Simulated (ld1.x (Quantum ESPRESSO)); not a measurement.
## Building the TM potential for plutonium (PBE, fully relativistic).

The input file (ld1.x (Quantum ESPRESSO) 7.5):

```
&input
   title='Pu', zed=94., rel=2, dft='PBE', iswitch=3,
   config='[Rn] 5f6 6d1 7s1 7p0', rel_dist='average',
   nld=7, rlderiv=4.55, eminld=-2.0, emaxld=5.0, deld=0.02
 /
 &inputp
   pseudotype=2, tm=.true., lloc=0,
   nlcc=.false.,
   file_pseudopw='Pu.UPF', file_wfcaegen='ae.wfc', file_wfcncgen='nc.wfc', file_beta='beta', file_chi='chi'
 /
4
7P  2  1   0.00   0.00  4.20  4.20  0.0
6D  3  2   1.00   0.00  4.20  4.20  0.0
5F  4  3   6.00   0.00  1.70  1.70  0.0
7S  1  0   1.00   0.00  3.40  3.40  0.0
 &test
   configts(1)='5f6 6d1 7s1 7p0'
 /
```

Command:

```bash
ld1.x < Pu.in > Pu.out
```

Resulting log (shortened: banner, matrices, multipoles, cross overlaps and the repeated all-electron block are left out):

```
Program LD1 v.7.5
 classical turning point too close to mesh           7           0          -1
 classical turning point too close to mesh           7           1           1
 classical turning point too close to mesh           7           1          -2
 classical turning point too close to mesh           5           3           3
 classical turning point too close to mesh           5           3          -4
 classical turning point too close to mesh           6           2           2
 classical turning point too close to mesh           6           2          -3
 classical turning point too close to mesh           7           1           1
 classical turning point too close to mesh           7           1          -2
 state nlj           5           3   2.5000000000000000       not converged
 state nlj           5           3   3.5000000000000000       not converged
 state nlj           6           2   1.5000000000000000       not converged
 state nlj           6           2   2.5000000000000000       not converged
 state nlj           7           1  0.50000000000000000       not converged
 state nlj           7           1   1.5000000000000000       not converged
 state nlj           5           3   2.5000000000000000       not converged
 state nlj           5           3   3.5000000000000000       not converged
 state nlj           6           2   1.5000000000000000       not converged
 state nlj           6           2   2.5000000000000000       not converged
 state nlj           7           1  0.50000000000000000       not converged
 state nlj           7           1   1.5000000000000000       not converged
     --------------------------- All-electron run ----------------------------

     Pu
     dirac relativistic calculation

     atomic number is 94.00
     dft =PBE   lsd =0 sic =0 latt =0  beta=0.20 tr2=1.0E-14
     Exchange-correlation= PBE
                           (   1   4   3   4   0   0   0)
     mesh =1293 r(mesh) = 100.15362 a.u. xmin = -7.00 dx = 0.01250
     1 Ry =  13.60569312 eV, c = 137.03599908

     n l j   nl                  e(Ry)          e(Ha)          e(eV)
     Spin orbit split results
     1 0 0.5 1S 1( 2.00)     -8974.3796     -4487.1898   -122102.6547
     2 0 0.5 2S 1( 2.00)     -1689.5719      -844.7859    -22987.7968
     2 1 0.5 2P 1( 2.00)     -1629.7260      -814.8630    -22173.5521
     2 1 1.5 2P 1( 4.00)     -1316.2484      -658.1242    -17908.4712
     3 0 0.5 3S 1( 2.00)      -429.3015      -214.6507     -5840.9444
     3 1 0.5 3P 1( 2.00)      -402.2140      -201.1070     -5472.4005
     3 1 1.5 3P 1( 4.00)      -329.5660      -164.7830     -4483.9735
     4 0 0.5 4S 1( 2.00)      -110.6388       -55.3194     -1505.3182
     4 1 0.5 4P 1( 2.00)       -98.3777       -49.1888     -1338.4962
     4 1 1.5 4P 1( 4.00)       -79.2316       -39.6158     -1078.0013
     3 2 1.5 3D 1( 4.00)      -287.2720      -143.6360     -3908.5346
     3 2 2.5 3D 1( 6.00)      -272.7242      -136.3621     -3710.6022
     5 0 0.5 5S 1( 2.00)       -24.6486       -12.3243      -335.3619
     5 1 0.5 5P 1( 2.00)       -19.8194        -9.9097      -269.6560
     5 1 1.5 5P 1( 4.00)       -15.1722        -7.5861      -206.4282
     4 2 1.5 4D 1( 4.00)       -59.8903       -29.9451      -814.8489
     4 2 2.5 4D 1( 6.00)       -56.3965       -28.1983      -767.3138
     6 0 0.5 6S 1( 2.00)        -3.5490        -1.7745       -48.2866
     5 2 1.5 5D 1( 4.00)        -8.1357        -4.0679      -110.6921
     5 2 2.5 5D 1( 6.00)        -7.4451        -3.7226      -101.2962
     4 3 2.5 4F 1( 6.00)       -30.9524       -15.4762      -421.1287
     4 3 3.5 4F 1( 8.00)       -30.0249       -15.0125      -408.5100
     6 1 0.5 6P 1( 2.00)        -2.1635        -1.0818       -29.4364
     6 1 1.5 6P 1( 4.00)        -1.4411        -0.7205       -19.6070
     5 3 2.5 5F 1( 2.57)        -0.1494        -0.0747        -2.0330
     5 3 3.5 5F 1( 3.43)        -0.0755        -0.0378        -1.0279
     6 2 1.5 6D 1( 0.40)        -0.1007        -0.0504        -1.3702
     6 2 2.5 6D 1( 0.60)        -0.0735        -0.0368        -1.0005
     7 0 0.5 7S 1( 1.00)        -0.2729        -0.1364        -3.7124
     7 1 0.5 7P 1( 0.00)        -0.0966        -0.0483        -1.3140
     7 1 1.5 7P 1( 0.00)        -0.0635        -0.0318        -0.8646
     Averaged results
     1 0     1S 1( 2.00)     -8974.3796     -4487.1898   -122102.6547
     2 0     2S 1( 2.00)     -1689.5719      -844.7859    -22987.7968
     2 1     2P 1( 6.00)     -1420.7409      -710.3705    -19330.1648
     3 0     3S 1( 2.00)      -429.3015      -214.6507     -5840.9444
     3 1     3P 1( 6.00)      -353.7820      -176.8910     -4813.4492
     4 0     4S 1( 2.00)      -110.6388       -55.3194     -1505.3182
     4 1     4P 1( 6.00)       -85.6136       -42.8068     -1164.8330
     3 2     3D 1(10.00)      -278.5433      -139.2717     -3789.7752
     5 0     5S 1( 2.00)       -24.6486       -12.3243      -335.3619
     5 1     5P 1( 6.00)       -16.7212        -8.3606      -227.5042
     4 2     4D 1(10.00)       -57.7940       -28.8970      -786.3279
     6 0     6S 1( 2.00)        -3.5490        -1.7745       -48.2866
     5 2     5D 1(10.00)        -7.7214        -3.8607      -105.0546
     4 3     4F 1(14.00)       -30.4224       -15.2112      -413.9180
     6 1     6P 1( 6.00)        -1.6819        -0.8410       -22.8835
     5 3     5F 1( 6.00)        -0.1072        -0.0536        -1.4586
     6 2     6D 1( 1.00)        -0.0844        -0.0422        -1.1484
     7 0     7S 1( 1.00)        -0.2729        -0.1364        -3.7124
     7 1     7P 1( 0.00)        -0.0746        -0.0373        -1.0144

     final scf error:  2.6E-15 reached in  36 iterations

     Etot =  -59383.867694 Ry,  -29691.933847 Ha, -807958.680300 eV

     Ekin =   73800.851762 Ry,   36900.425881 Ha, 1004111.741288 eV
     Encl = -154276.743639 Ry,  -77138.371819 Ha,-2099042.029965 eV
     Eh   =   22089.066904 Ry,   11044.533452 Ha,  300537.065664 eV
     Exc  =    -997.042721 Ry,    -498.521360 Ha,  -13565.457287 eV

     normalization and overlap integrals

     s(1S/1S) =  1.000000  <r> =   0.0132  <r2> =    0.0002  r(max) =   0.0078
     s(2S/2S) =  1.000000  <r> =   0.0546  <r2> =    0.0036  r(max) =   0.0465
     s(2P/2P) =  1.000000  <r> =   0.0441  <r2> =    0.0025  r(max) =   0.0340
     s(2P/2P) =  1.000000  <r> =   0.0546  <r2> =    0.0036  r(max) =   0.0426
     s(3S/3S) =  1.000000  <r> =   0.1424  <r2> =    0.0234  r(max) =   0.1329
     s(3P/3P) =  1.000000  <r> =   0.1336  <r2> =    0.0210  r(max) =   0.1233
     s(3P/3P) =  1.000000  <r> =   0.1525  <r2> =    0.0271  r(max) =   0.1415
     s(4S/4S) =  1.000000  <r> =   0.3089  <r2> =    0.1079  r(max) =   0.2957
     s(4P/4P) =  1.000000  <r> =   0.3069  <r2> =    0.1074  r(max) =   0.2921
     s(4P/4P) =  1.000000  <r> =   0.3440  <r2> =    0.1344  r(max) =   0.3268
     s(3D/3D) =  1.000000  <r> =   0.1313  <r2> =    0.0202  r(max) =   0.1088
     s(3D/3D) =  1.000000  <r> =   0.1369  <r2> =    0.0219  r(max) =   0.1130
     s(5S/5S) =  1.000000  <r> =   0.6397  <r2> =    0.4576  r(max) =   0.6106
     s(5P/5P) =  1.000000  <r> =   0.6640  <r2> =    0.4953  r(max) =   0.6261
     s(5P/5P) =  1.000000  <r> =   0.7435  <r2> =    0.6206  r(max) =   0.7006
     s(4D/4D) =  1.000000  <r> =   0.3398  <r2> =    0.1330  r(max) =   0.3148
     s(4D/4D) =  1.000000  <r> =   0.3508  <r2> =    0.1415  r(max) =   0.3228
     s(6S/6S) =  1.000000  <r> =   1.4199  <r2> =    2.2552  r(max) =   1.2927
     s(5D/5D) =  1.000000  <r> =   0.8280  <r2> =    0.7789  r(max) =   0.7458
     s(5D/5D) =  1.000000  <r> =   0.8561  <r2> =    0.8327  r(max) =   0.7743
     s(4F/4F) =  1.000000  <r> =   0.3379  <r2> =    0.1335  r(max) =   0.2744
     s(4F/4F) =  1.000000  <r> =   0.3433  <r2> =    0.1376  r(max) =   0.2778
     s(6P/6P) =  1.000000  <r> =   1.5960  <r2> =    2.8715  r(max) =   1.4109
     s(6P/6P) =  1.000000  <r> =   1.8610  <r2> =    3.9182  r(max) =   1.6188
     s(5F/5F) =  1.000000  <r> =   1.4220  <r2> =    2.6505  r(max) =   0.9819
     s(5F/5F) =  1.000000  <r> =   1.5084  <r2> =    3.0978  r(max) =   1.0067
     s(6D/6D) =  1.000000  <r> =   3.6516  <r2> =   16.7927  r(max) =   2.4150
     s(6D/6D) =  1.000000  <r> =   4.0859  <r2> =   21.2748  r(max) =   2.6031
     s(7S/7S) =  1.000000  <r> =   4.1959  <r2> =   20.0593  r(max) =   3.5138
     s(7P/7P) =  1.000000  <r> =   5.8764  <r2> =   40.1029  r(max) =   4.6842
     s(7P/7P) =  1.000000  <r> =   7.0469  <r2> =   57.6116  r(max) =   5.6503

     ------------------------ End of All-electron run ------------------------

     --------------------- Generating NC pseudopotential ---------------------

      Generating local pot.: lloc=0, matching radius rcloc =   3.4000

     Fully relativistic calculation: |psi|^2

     Wfc 7P LC norm =  0.99998529 SC norm =  0.00001464 missing  0.00000007

     Wfc 7P LC norm =  0.99998995 SC norm =  0.00000867 missing  0.00000137

     Wfc 6D LC norm =  0.99995107 SC norm =  0.00004892 missing  0.00000001

     Wfc 6D LC norm =  0.99996074 SC norm =  0.00003779 missing  0.00000148

     Wfc 5F LC norm =  0.99966721 SC norm =  0.00033279 missing  0.00000000

     Wfc 5F LC norm =  0.99968944 SC norm =  0.00031045 missing  0.00000011

      Wfc   7P  rcut= 4.186  Using Troullier-Martins method

      Wfc   7P  rcut= 4.186  Using Troullier-Martins method

      Wfc   6D  rcut= 4.186  Using Troullier-Martins method

      Wfc   6D  rcut= 4.186  Using Troullier-Martins method

      Wfc   5F  rcut= 1.702  Using Troullier-Martins method

      Wfc   5F  rcut= 1.702  Using Troullier-Martins method

     ------------------- End of pseudopotential generation -------------------

 classical turning point too close to mesh           7           0          -1
 classical turning point too close to mesh           7           1           1
 classical turning point too close to mesh           7           1          -2
 classical turning point too close to mesh           5           3           3
 classical turning point too close to mesh           5           3          -4
 classical turning point too close to mesh           6           2           2
 classical turning point too close to mesh           6           2          -3
 classical turning point too close to mesh           7           1           1
 classical turning point too close to mesh           7           1          -2
 state nlj           5           3   2.5000000000000000       not converged
 state nlj           5           3   3.5000000000000000       not converged
 state nlj           6           2   1.5000000000000000       not converged
 state nlj           6           2   2.5000000000000000       not converged
 state nlj           7           1  0.50000000000000000       not converged
 state nlj           7           1   1.5000000000000000       not converged
 state nlj           5           3   2.5000000000000000       not converged
 state nlj           5           3   3.5000000000000000       not converged
 state nlj           6           2   1.5000000000000000       not converged
 state nlj           6           2   2.5000000000000000       not converged
 state nlj           7           1  0.50000000000000000       not converged
 state nlj           7           1   1.5000000000000000       not converged
     Computing logarithmic derivative in   4.54022
     Computing logarithmic derivative in   4.54022
     Computing the partial wave expansion
       no projector for channel:   0
     R is outside the sphere for l=    1 j= 0.50
     R is outside the sphere for l=    1 j= 1.50
     R is outside the sphere for l=    2 j= 1.50
     R is outside the sphere for l=    2 j= 2.50
     R is outside the sphere for l=    3 j= 2.50
     R is outside the sphere for l=    3 j= 3.50

     ---------------------- Testing the pseudopotential ----------------------

     Pu
     dirac relativistic calculation

     atomic number is 94.00   valence charge is  8.00
     dft =PBE   lsd =0 sic =0 latt =0  beta=0.20 tr2=1.0E-14
     mesh =1293 r(mesh) = 100.15362 xmin = -7.00 dx = 0.01250

     n l  j  nl             e AE (Ry)       e PS (Ry)    De AE-PS (Ry)
     4 3 2.5 5F   1( 2.57)       -0.14942       -0.14940       -0.00002
     4 3 3.5 5F   1( 3.43)       -0.07555       -0.07556        0.00001
     3 2 1.5 6D   1( 0.40)       -0.10071       -0.10071       -0.00000
     3 2 2.5 6D   1( 0.60)       -0.07353       -0.07353        0.00000
     1 0 0.5 7S   1( 1.00)       -0.27285       -0.27285        0.00000
     2 1 0.5 7P   1( 0.00)       -0.09657       -0.09657       -0.00000
     2 1 1.5 7P   1( 0.00)       -0.06355       -0.06355       -0.00000

     eps = 4.5E-15  iter = 22

     Etot =  -59383.867694 Ry,  -29691.933847 Ha, -807958.680300 eV
     Etotps =   -29.596863 Ry,     -14.798432 Ha,    -402.685838 eV

     Ekin =      70.227241 Ry,      35.113621 Ha,     955.490291 eV
     Encl =     -46.529862 Ry,     -23.264931 Ha,    -633.071025 eV
     Ehrt =      30.453541 Ry,      15.226770 Ha,     414.341530 eV
     Ecxc =      -6.365837 Ry,      -3.182918 Ha,     -86.611625 eV
     Epseu=     -77.381946 Ry,     -38.690973 Ha,   -1052.835010 eV

     ---------------------- End of pseudopotential test ----------------------
```

Generation and configuration tests took about 4 s on one core of a shared server CPU.

Transferability test of the new file with ld1.x, input:

```
&input
   title='Pu', zed=94., rel=2, dft='PBE', iswitch=2,
   config='[Rn] 5f6 6d1 7s1 7p0', rel_dist='average'
 /
 &test
   file_pseudo='Pu.UPF', nconf=8,
   configts(1)='5f6 6d1 7s1 7p0',
   configts(2)='5f6 6d0 7s2 7p0',
   configts(3)='5f6 6d0 7s1 7p0',
   configts(4)='5f6 6d0 7s0 7p0',
   configts(5)='5f5 6d0 7s0 7p0',
   configts(6)='5f6 6d0 7s0 7p2',
   configts(7)='5f5 6d1 7s2 7p0',
   configts(8)='5f6 6d0 7s0 7p1'
 /
```

```bash
ld1.x < Pu.test.in > Pu.test.out
```

Pseudopotential blocks of its output, shortened (energy terms left out; the distinct warnings before each block abridged to one line each):

```
     ---------------------- Testing the pseudopotential ----------------------

     n l  j  nl             e AE (Ry)       e PS (Ry)    De AE-PS (Ry)
     4 3 2.5 5F   1( 2.57)       -0.14942       -0.14940       -0.00002
     4 3 3.5 5F   1( 3.43)       -0.07555       -0.07556        0.00001
     3 2 1.5 6D   1( 0.40)       -0.10071       -0.10071       -0.00000
     3 2 2.5 6D   1( 0.60)       -0.07353       -0.07353        0.00000
     1 0 0.5 7S   1( 1.00)       -0.27285       -0.27285        0.00000
     2 1 0.5 7P   1( 0.00)       -0.09657       -0.09657       -0.00000
     2 1 1.5 7P   1( 0.00)       -0.06355       -0.06355       -0.00000

     eps = 7.2E-15  iter = 22

     Etot =  -59383.867694 Ry,  -29691.933847 Ha, -807958.680299 eV
     Etotps =   -29.596863 Ry,     -14.798432 Ha,    -402.685835 eV

     ---------------------- End of pseudopotential test ----------------------

          ---------------------- Testing the pseudopotential ----------------------

     n l  j  nl             e AE (Ry)       e PS (Ry)    De AE-PS (Ry)
     4 3 2.5 5F   1( 2.57)       -0.18178       -0.18816        0.00638  !
     4 3 3.5 5F   1( 3.43)       -0.10752       -0.11334        0.00582  !
     3 2 1.5 6D   1( 0.00)       -0.11730       -0.11498       -0.00232
     3 2 2.5 6D   1( 0.00)       -0.08761       -0.08589       -0.00172
     1 0 0.5 7S   1( 2.00)       -0.28451       -0.28474        0.00022
     2 1 0.5 7P   1( 0.00)       -0.10021       -0.10037        0.00017
     2 1 1.5 7P   1( 0.00)       -0.06285       -0.06264       -0.00022

     eps = 4.1E-15  iter = 28

     Etot =  -59384.054655 Ry,  -29692.027328 Ha, -807961.224039 eV
     Etotps =   -29.784856 Ry,     -14.892428 Ha,    -405.243616 eV
     dEtot_ae =      -0.186961 Ry
     dEtot_ps =      -0.187993 Ry,   Delta E=       0.001032 Ry

     ---------------------- End of pseudopotential test ----------------------

          ---------------------- Testing the pseudopotential ----------------------

     n l  j  nl             e AE (Ry)       e PS (Ry)    De AE-PS (Ry)
     4 3 2.5 5F   1( 2.57)       -0.63090       -0.63435        0.00345
     4 3 3.5 5F   1( 3.43)       -0.55593       -0.55896        0.00303
     3 2 1.5 6D   1( 0.00)       -0.52558       -0.51789       -0.00769  !
     3 2 2.5 6D   1( 0.00)       -0.48588       -0.47839       -0.00749  !
     1 0 0.5 7S   1( 1.00)       -0.65687       -0.65100       -0.00587  !
     2 1 0.5 7P   1( 0.00)       -0.42386       -0.41981       -0.00405
     2 1 1.5 7P   1( 0.00)       -0.35741       -0.35475       -0.00265

     eps = 7.8E-15  iter = 20

     Etot =  -59383.588036 Ry,  -29691.794018 Ha, -807954.875355 eV
     Etotps =   -29.319866 Ry,     -14.659933 Ha,    -398.917102 eV
     dEtot_ae =       0.279658 Ry
     dEtot_ps =       0.276997 Ry,   Delta E=       0.002661 Ry

     ---------------------- End of pseudopotential test ----------------------

          ---------------------- Testing the pseudopotential ----------------------

     n l  j  nl             e AE (Ry)       e PS (Ry)    De AE-PS (Ry)
     4 3 2.5 5F   1( 2.57)       -1.15078       -1.14845       -0.00233
     4 3 3.5 5F   1( 3.43)       -1.07485       -1.07194       -0.00291
     3 2 1.5 6D   1( 0.00)       -0.99509       -0.96702       -0.02807  !
     3 2 2.5 6D   1( 0.00)       -0.94652       -0.91739       -0.02913  !
     1 0 0.5 7S   1( 0.00)       -1.07244       -1.04045       -0.03198  !
     2 1 0.5 7P   1( 0.00)       -0.79008       -0.76198       -0.02810  !
     2 1 1.5 7P   1( 0.00)       -0.69058       -0.67085       -0.01973  !

     eps = 1.4E-15  iter =  7

     Etot =  -59382.725867 Ry,  -29691.362934 Ha, -807943.144960 eV
     Etotps =   -28.475561 Ry,     -14.237780 Ha,    -387.429738 eV
     dEtot_ae =       1.141826 Ry
     dEtot_ps =       1.121302 Ry,   Delta E=       0.020524 Ry

     ---------------------- End of pseudopotential test ----------------------

          Warning: n=4, l=3 expected 0 nodes, found 1
     ---------------------- Testing the pseudopotential ----------------------

     n l  j  nl             e AE (Ry)       e PS (Ry)    De AE-PS (Ry)
     4 3 2.5 5F   1( 2.14)       -2.11365       -2.25244        0.13880  !
     4 3 3.5 5F   1( 2.86)       -2.03008       -2.16357        0.13348  !
     3 2 1.5 6D   1( 0.00)       -1.70915       -1.70161       -0.00755  !
     3 2 2.5 6D   1( 0.00)       -1.64247       -1.63183       -0.01065  !
     1 0 0.5 7S   1( 0.00)       -1.65737       -1.62953       -0.02784  !
     2 1 0.5 7P   1( 0.00)       -1.30744       -1.27194       -0.03550  !
     2 1 1.5 7P   1( 0.00)       -1.16280       -1.15405       -0.00875  !

     eps = 3.3E-15  iter =  7

     Etot =  -59381.150930 Ry,  -29690.575465 Ha, -807921.716839 eV
     Etotps =   -26.836595 Ry,     -13.418298 Ha,    -365.130480 eV
     dEtot_ae =       2.716764 Ry
     dEtot_ps =       2.760268 Ry,   Delta E=      -0.043503 Ry

     ---------------------- End of pseudopotential test ----------------------

          ---------------------- Testing the pseudopotential ----------------------

     n l  j  nl             e AE (Ry)       e PS (Ry)    De AE-PS (Ry)
     4 3 2.5 5F   1( 2.57)       -0.38316       -0.39539        0.01223  !
     4 3 3.5 5F   1( 3.43)       -0.30798       -0.31945        0.01147  !
     3 2 1.5 6D   1( 0.00)       -0.27154       -0.26164       -0.00990  !
     3 2 2.5 6D   1( 0.00)       -0.23332       -0.22377       -0.00955  !
     1 0 0.5 7S   1( 0.00)       -0.40550       -0.39760       -0.00790  !
     2 1 0.5 7P   1( 0.67)       -0.19910       -0.19653       -0.00257
     2 1 1.5 7P   1( 1.33)       -0.15084       -0.15002       -0.00082

     eps = 3.9E-15  iter = 15

     Etot =  -59383.605650 Ry,  -29691.802825 Ha, -807955.115005 eV
     Etotps =   -29.341097 Ry,     -14.670549 Ha,    -399.205964 eV
     dEtot_ae =       0.262044 Ry
     dEtot_ps =       0.255766 Ry,   Delta E=       0.006279 Ry

     ---------------------- End of pseudopotential test ----------------------

          ---------------------- Testing the pseudopotential ----------------------

     n l  j  nl             e AE (Ry)       e PS (Ry)    De AE-PS (Ry)
     4 3 2.5 5F   1( 2.14)       -0.41410       -0.50527        0.09118  !
     4 3 3.5 5F   1( 2.86)       -0.33313       -0.42058        0.08745  !
     3 2 1.5 6D   1( 0.40)       -0.18584       -0.19856        0.01271  !
     3 2 2.5 6D   1( 0.60)       -0.14642       -0.15734        0.01092  !
     1 0 0.5 7S   1( 2.00)       -0.32225       -0.32235        0.00010
     2 1 0.5 7P   1( 0.00)       -0.11785       -0.11291       -0.00494
     2 1 1.5 7P   1( 0.00)       -0.07327       -0.06767       -0.00560  !

     eps = 3.7E-15  iter = 25

     Etot =  -59383.934279 Ry,  -29691.967140 Ha, -807959.586238 eV
     Etotps =   -29.622451 Ry,     -14.811225 Ha,    -403.033976 eV
     dEtot_ae =      -0.066585 Ry
     dEtot_ps =      -0.025588 Ry,   Delta E=      -0.040997 Ry

     ---------------------- End of pseudopotential test ----------------------

          ---------------------- Testing the pseudopotential ----------------------

     n l  j  nl             e AE (Ry)       e PS (Ry)    De AE-PS (Ry)
     4 3 2.5 5F   1( 2.57)       -0.73090       -0.73705        0.00615  !
     4 3 3.5 5F   1( 3.43)       -0.65549       -0.66098        0.00549  !
     3 2 1.5 6D   1( 0.00)       -0.60397       -0.58841       -0.01556  !
     3 2 2.5 6D   1( 0.00)       -0.56140       -0.54586       -0.01554  !
     1 0 0.5 7S   1( 0.00)       -0.71882       -0.70464       -0.01417  !
     2 1 0.5 7P   1( 0.33)       -0.48091       -0.47392       -0.00698  !
     2 1 1.5 7P   1( 0.67)       -0.41263       -0.40994       -0.00269

     eps = 7.9E-15  iter = 16

     Etot =  -59383.307432 Ry,  -29691.653716 Ha, -807951.057553 eV
     Etotps =   -29.045422 Ry,     -14.522711 Ha,    -395.183097 eV
     dEtot_ae =       0.560262 Ry
     dEtot_ps =       0.551441 Ry,   Delta E=       0.008820 Ry

     ---------------------- End of pseudopotential test ----------------------
```
